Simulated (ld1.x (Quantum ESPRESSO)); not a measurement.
# LDA (PZ) ultrasoft dataset for Tm, scalar-relativistic all-electron reference.

```
Element                 : Tm (Z = 69)
Generator               : ld1.x (Quantum ESPRESSO) 7.5
Type                    : ultrasoft
Functional              : LDA (PZ)
Relativity              : scalar-relativistic
Frozen core             : [Kr] 4d10
Valence charge          : 23
Reference configuration : 4f13 5s2 5p6 5d0 6s0 6p0 (charge +2)
Partial waves           : 5s (bound): rcut 2.10, rcutus 2.30 bohr; 6s (bound, empty): rcut 2.10, rcutus 2.30 bohr; 5p (bound): rcut 2.05, rcutus 2.75 bohr; 6p (bound, empty): rcut 2.05, rcutus 2.75 bohr; 5d (bound, empty): rcut 3.05, rcutus 3.65 bohr; 5d channel at -0.1 Ry: rcut 3.05, rcutus 3.65 bohr; 4f (bound): rcut 1.00, rcutus 1.10 bohr; 4f channel at -0.9 Ry: rcut 1.00, rcutus 1.10 bohr
Local potential         : all-electron potential smoothed inside 2.40 bohr (lloc = -1)
Core correction         : none
Augmentation charge     : PSQ, inside the norm-conserving radii
```

Problem. Is the overlap operator S = 1 + Σ q|β⟩⟨β| positive definite (Bessel basis up to 400 Ry)?

Solution. No: its lowest eigenvalue is -2.712, in the d channel, so the generalised eigenproblem breaks down once the basis is large enough.

Test run stopped at test 1 of 9 (negative rho).

The ghost test of this file was not conclusive. Its overlap operator is not positive definite in a basis up to 400 Ry (lowest eigenvalue s -0.19, p -0.35, d -2.71), so the file is unfit for use: the generalised eigenproblem breaks down once the basis is large enough, and its test numbers describe a broken file.

The calculation behind this took 3.5 s (wall time) on one thread (processor not recorded).
